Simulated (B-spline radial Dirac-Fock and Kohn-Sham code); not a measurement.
These are calculated numbers from a radial B-spline solver; the model is relaxed Dirac-Fock hole states (ΔSCF) with Breit and QED corrections and a finite nucleus. Free atoms and ions in their tabulated ground configurations, energies from the vacuum level.

**Question.** Order these levels by binding energy, lowest first.
A. Te⁵⁺ 4d5/2
B. Os³⁺ 5s
C. Ra⁵⁺ 5d3/2
D. Mn⁴⁺ 3p3/2
E. Hg⁵⁺ 4f7/2
F. Te⁵⁺ 4p3/2

**Answer.** A (107.6 eV), D (121.8 eV), C (132.4 eV), B (135.9 eV), E (177.6 eV), F (188.8 eV).
